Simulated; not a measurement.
The numbers below are computed, except where a source is named.
Species: Db V. Configuration: [Rn] 5f14 6d1. Level of theory: scalar-relativistic Kohn-Sham, LDA (Slater exchange, VWN5 correlation), spin-polarised, spherical densities, point nucleus; open shells are filled with parallel spins first (spin-orbit coupling, left out, can overturn this in heavy ions) (a radial shooting solver on a logarithmic mesh with Libxc functionals).

Unscreened Slater integrals over Kohn-Sham orbitals (cm^-1). They are taken over the spin-up orbitals. Empty in this configuration: 7s.

integral,value
"F0(6d,6d)",101610
"F2(6d,6d)",55264
"F4(6d,6d)",37277
"F0(6d,5f)",125060
"F2(6d,5f)",38901
"F4(6d,5f)",19897
"G1(6d,5f)",16876
"G3(6d,5f)",13960
"G5(6d,5f)",10905
"F0(6d,6p)",115880
"F2(6d,6p)",57165
"G1(6d,6p)",63667
"G3(6d,6p)",40211
"F0(6d,6s)",121780
"G2(6d,6s)",29672
"F0(6d,7s)",87426
"G2(6d,7s)",32410
"F0(5f,5f)",222770
"F2(5f,5f)",111740
"F4(5f,5f)",73582
"F6(5f,5f)",54295
"F0(5f,6p)",165010
"F2(5f,6p)",69001
"G2(5f,6p)",39102
"G4(5f,6p)",29855
"F0(5f,6s)",194140
"G3(5f,6s)",56195
"F0(5f,7s)",100060
"G3(5f,7s)",5951.8
"F0(6p,6p)",142520
"F2(6p,6p)",78313
"F0(6p,6s)",156650
"G1(6p,6s)",93719
"F0(6p,7s)",94569
"G1(6p,7s)",12443
"F0(6s,6s)",178700
"F0(6s,7s)",97727
"G0(6s,7s)",4891.3
"F0(7s,7s)",79599

Derived for the open shells (J is the average intra-shell exchange parameter used in DFT+U). 6d: Racah B = F2/49 - 5 F4/441 = 705.2 cm^-1, C = 35 F4/441 = 2959 cm^-1, C/B = 4.20, F4/F2 = 0.675, J = (F2 + F4)/14 = 6610 cm^-1.

Cost: the calculation behind this took 0.43 s of wall time on one thread (processor not recorded).
